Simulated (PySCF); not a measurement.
These compounds are isomers of formula C2H12N2OSi3.

A. `CN(C=O)[SiH2]N([SiH3])[SiH3]`
B. SMILES CC(=O)[Si@H](N)N([SiH3])[SiH3]
C. SMILES N[Si@]1(O[SiH3])CN(C)[SiH2]1

Spectrum 1. ¹H NMR (400 MHz, computed): δ 8.50 (s, 1H), 5.16 (s, 2H), 4.85 (s, 6H), 2.99 (s, 3H). ¹³C{¹H} NMR (computed): δ 174.0 (CH), 28.0 (CH3).

Spectrum 2. ¹H NMR (400 MHz, computed): δ 5.61 (m, 1H), 5.49 (m, 1H), 5.21 (s, 3H), 3.22 (m, 1H), 2.99 (m, 1H), 2.72 (s, 3H), 0.55 (br s, 2H). ¹³C{¹H} NMR (computed): δ 63.6 (CH2), 41.7 (CH3).

Spectrum 3. ¹H NMR (400 MHz, computed): δ 4.96 (s, 1H), 4.79 (s, 6H), 2.63 (s, 3H), 1.10 (br s, 2H). ¹³C{¹H} NMR (computed): δ 251.5 (C), 38.4 (CH3).

PySCF 2.14.0 with density-fitted response routines calculation with PBE0/pcSseg-1 with gauge-including orbitals and geometry from GFN2-xTB; one conformer, one averaged value for each set of equivalent atoms, isolated molecule, relativity neglected.

Shifts are taken against calculated references (same method and geometry level): TMS for ¹H (σref 31.72) and ¹³C (σref 186.93). Where no couplings were computed, multiplicities follow the n + 1 count of equivalent neighbours, and m marks all less simple cases (inequivalent or close neighbours, rings, F or P nearby). Shifts are as computed. Against solution values, carbons near 30 ppm lie about +3 ppm off and those near 130 ppm about +5 ppm. Of 1211 compounds with measured shifts, 218 miss one by over three times the rms of a fit or turn the order of signals round; such compounds aren't used in these exercises. OH and NH positions are gas-phase values without hydrogen bonding to other molecules.

Task: Match each spectrum to its structure.

Result: 1–A, 2–C, 3–B.

- Spectrum 1 (A): 2 ¹³C signals; δC 174.0 is an amide carbonyl carbon; δC 28.0 is a methyl carbon bonded to N.
- Spectrum 2 (C): 2 ¹³C signals; δC 63.6 is an sp3 CH2 bonded to N and Si; δC 41.7 is a methyl carbon bonded to N.
- Spectrum 3 (B): 2 ¹³C signals; δC 38.4 is a methyl carbon α to a carbonyl; δH 2.63 is the hydrogen on a methyl carbon α to a carbonyl.

Timing: 3 timed runs behind this (PBE0/pcSseg-1 NMR shielding; inputs of 20 atoms) took 57 s to 1.7 min of wall time each, on one thread of various Arm Neoverse processors. The hosts were shared with other jobs, which can slow a run.
